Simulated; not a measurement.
The numbers below are computed, except where a source is named.
The americium ion Am63+, 32 electrons, occupied as [Ar] 3d10 4s2 4p2.

Level of theory: non-relativistic Kohn-Sham, TPSS, spin-polarised, spherical densities, point nucleus; open shells are filled with parallel spins first (spin-orbit coupling, left out, can overturn this in heavy ions); meta-GGA in the generalised Kohn-Sham scheme; relativity is left out, which matters for an element this heavy (a radial shooting solver on a logarithmic mesh with Libxc functionals).

Energy parts (hartree):
part                       energy
total                 -24314.2866
kinetic                24312.4893
electron-nucleus      -52249.5163
Hartree                 3927.7746
exchange-correlation    -305.0342

Orbitals (lengths in bohr, moments of r in powers of bohr; <r^-3> diverges for s and p1/2):
orbital,occ.,eigenvalue (hartree),<r>,<r^-3>
1s up,1,-4090.003,0.01591,-
1s down,1,-4089.897,0.01591,-
2s up,1,-828.6033,0.06636,-
2s down,1,-828.5637,0.06636,-
2p up,3,-807.4088,0.05594,31220
2p down,3,-807.3261,0.05594,31220
3s up,1,-307.0374,0.1614,-
3s down,1,-306.9554,0.1613,-
3p up,3,-297.0887,0.1526,7478
3p down,3,-296.9835,0.1526,7477
3d up,5,-279.0523,0.1318,1364
3d down,5,-278.9496,0.1318,1364
4s up,1,-156.9372,0.3075,-
4s down,1,-156.2843,0.3077,-
4p up,2,-152.3890,0.3019,2662
4p down,0,-151.7552,0.3020,2665

The highest occupied level is 4p up at -4146.7 eV. Virial ratio -V/T = 2.00007. For comparison, the ionisation energy in NIST's Atomic Spectra Database is 4642 eV (theoretical). In exact Kohn-Sham theory the highest level is minus the ionisation energy; the functional's error, spin-orbit coupling or QED terms that a run lacks, the filling of open shells and the uncertainty of a tabulated value can all part the two. The electron density at the nucleus is 6.211e+05 e/bohr^3. Summed over all electrons, <r^2> = 0.8730 bohr^2, which gives a Langevin (diamagnetic) susceptibility term of -0.691 x 10^-6 cm^3/mol. The spin density at the nucleus is 0.699 e/bohr^3 (1s -3.643, 2s 1.577, 3s 1.388, 4s 1.378). Spin moment in Bohr magnetons: 2. The density falls to 0.001 e/bohr^3 at r = 0.76 bohr.

Cost: the calculation behind this needed 0.13 s of wall time on one thread (processor not recorded).
